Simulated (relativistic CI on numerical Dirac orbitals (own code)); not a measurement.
# Sensitivity of the levels of Sg X to α and to the nuclear radius

Method of calculation: Dirac-Coulomb-Breit CI, separate exchange-only KLI orbitals for each configuration, derivatives by finite differences, unscaled Slater integrals, QED left out (own radial code, finite nucleus).

CI space (outside the closed core [Xe] 4f14 5d10): 5f11 6s2 6p6, 5f13 6s2 6p4, 5f12 6s2 6p5, 5f13 6s 6p5, 5f13 6p6, 5f12 6s2 6p4 7s, 5f12 6s 6p6, 5f12 6s 6p5 7s. Levels of other configurations are missing.

With x = (α/α₀)² − 1 an excitation energy changes as ω = ω₀ + qx; K = 2q/ω₀ is the relative enhancement. Terms are leading LS components, so labels can repeat. The field-shift factor is F = δν/δ⟨r²⟩ for the transition from the lowest level.

Lowest level 5f13 6s2 6p4 2G°_9/2.

| Level | ω₀ (cm⁻¹) | q (cm⁻¹) | K | F (GHz/fm²) |
| --- | --- | --- | --- | --- |
| 5f13 6s2 6p4 4G°_11/2 | 939.1 | -292.4 | -0.623 | -0.741 |
| 5f13 6s2 6p4 2D°_3/2 | 6385.8 | 8124 | 2.54 | -6.35 |
| 5f13 6s2 6p4 2F°_7/2 | 7603.3 | 10800 | 2.84 | -7.93 |
| 5f13 6s2 6p4 2D°_5/2 | 9329.3 | -16050 | -3.44 | 11.4 |
| 5f12 6s2 6p5 4H°_13/2 | 24536.2 | -139400 | -11.4 | 99.9 |
| 5f12 6s2 6p5 4I°_15/2 | 25273.0 | -142700 | -11.3 | 103 |
| 5f12 6s2 6p5 2G°_9/2 | 26226.6 | -120600 | -9.2 | 90.9 |
| 5f12 6s2 6p5 4G°_11/2 | 26314.1 | -141600 | -10.8 | 103 |
| 5f13 6s2 6p4 2F°_7/2 | 29848.4 | -15590 | -1.04 | 7.16 |
| 5f13 6s2 6p4 2F°_5/2 | 30912.7 | 26480 | 1.71 | 11.1 |
| 5f12 6s2 6p5 4G°_11/2 | 32629.3 | -130000 | -7.97 | 93.6 |
| 5f13 6s2 6p4 4D°_1/2 | 33883.4 | -7577 | -0.447 | 29.9 |
| 5f13 6s2 6p4 4D°_3/2 | 34264.4 | 23590 | 1.38 | 14.4 |
| 5f12 6s2 6p5 2F°_7/2 | 35811.1 | -88980 | -4.97 | 71.7 |
| 5f12 6s2 6p5 2D°_5/2 | 37347.1 | -110000 | -5.89 | 79.9 |
| 5f13 6s2 6p4 2G°_9/2 | 38984.7 | -5620 | -0.288 | 30 |
| 5f13 6s2 6p4 2G°_7/2 | 43607.3 | -27040 | -1.24 | 37.3 |
| 5f12 6s2 6p5 2P°_1/2 | 47679.8 | -98650 | -4.14 | 78.6 |
| 5f12 6s2 6p5 2D°_3/2 | 48194.7 | -154600 | -6.42 | 114 |
| 5f12 6s2 6p5 2G°_9/2 | 49838.5 | -118800 | -4.77 | 91.7 |
| 5f12 6s2 6p5 4H°_11/2 | 51777.7 | -117700 | -4.55 | 115 |
| 5f12 6s2 6p5 4G°_9/2 | 52801.7 | -116300 | -4.4 | 113 |
| 5f12 6s2 6p5 2F°_7/2 | 53052.0 | -111100 | -4.19 | 84 |

At this charge transitions that keep the count of f electrons are usually good to a few per cent. Terms inside the open d or f shell come out 10 to 20 % too wide with unscaled integrals. Levels and lines within the n = 5 or 6 shells can be off by up to 10 % or somewhat more, and those that change n by about 2 %, since core polarisation is missing. Levels that differ in their count of f electrons can be misplaced by several ten thousand cm⁻¹, since the correlation energy of f electrons is missing or only estimated; rates across such gaps can be off by orders of magnitude. The computed lowest level isn't the tabulated ground level, which NIST ASD gives as 5f11 4I°15/2; for such ions that label comes from theory and may be the wrong one.
